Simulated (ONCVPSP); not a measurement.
## mendelevium (Md), ONCV: configuration errors across variants

ONCVPSP 4.0.1 input, shortened (lines: element, Z, core and valence counts, functional; n l f; lmax; l rc ep ncon nbas qcut; lloc lpopt rc5 dvloc0; l nproj debl; icmod fcfact rcfact), BLYP, scalar-relativistic:

```
  Md 101.00   13    4  -106131      upf
    1    0    2.00
    2    0    2.00
    2    1    6.00
    3    0    2.00
    3    1    6.00
    3    2   10.00
    4    0    2.00
    4    1    6.00
    4    2   10.00
    4    3   14.00
    5    0    2.00
    5    1    6.00
    5    2   10.00
    5    3   13.00
    6    0    2.00
    6    1    6.00
    7    0    1.00
    3
    0    2.25    0.00    4    8    6.80
    1    1.75    0.00    4    9    5.50
    2    2.25    0.24    4    7    4.30
    3    1.35    0.00    3    8   10.30
    4    5    0.85    0.00
    0    2    2.00
    1    1    1.60
    2    2    3.70
    3    2    3.30
    3    5.25    1.80
```

In the d channel the program set the typed energies aside and used 0.050, 3.750 Ha.

All-electron excitation energies from the reference (eV): (1) 5f13 6s2 6p6 7s2 -6.816; (2) 5f13 6s2 6p6 7s0 12.938; (3) 5f12 6s2 6p6 7s0 40.704.

A true bound ghost makes a file unfit for plane-wave use even where its test errors are small: the radial tests pick states by their node count and pass the ghost by.

Errors AE − PS in meV (a dash: test not solved or not reliable):

```tsv
change	(1)	(2)	(3)	bound ghosts	GHOST(+) flags above zero
base	+4.4	-12	+24	s, p, d	s, f
core correction Teter function, fcfact 5.25, rcfact 0.94	+5.4	-9.1	+66	s, p, d	s, f
core correction Teter function, fcfact 5.25, rcfact 1.1	+5.4	-9.1	+64	s, p, d	s, f
core correction Teter function, fcfact 5.25, rcfact 1.22	+5.4	-9.1	+63	s, p, d	s, f
core correction Teter function, fcfact 5.25, rcfact 1.34	+5.4	-9.2	+60	s, p, d	s, f
core correction Teter function, fcfact 5.25, rcfact 1.46	+5.4	-9.3	+57	s, p, d	s, f
core correction Teter function, fcfact 5.25, rcfact 1.7	+5.0	-11	+40	s, p, d	s, f
core correction Teter function, fcfact 5.25, rcfact 1.82	+4.3	-13	+20	s, p, d	s, f
core correction Teter function, fcfact 5.25, rcfact 1.92	+3.1	-16	-5.6	s, p, d	s, f
core correction Teter function, fcfact 5.25, rcfact 2.02	+0.9	-23	-42	s, p, d	s, f
```

(1) Give the same row for: core correction Teter function, fcfact 5.25, rcfact 1.54.

Results:

(1) +5.3, -9.5, +54; bound ghosts: s, p, d; GHOST(+) flags above zero: s, f.

Cost: 11 timed runs behind this took 7.3 to 8.5 s of wall time each (median 7.5 s), on one thread (processor not recorded).
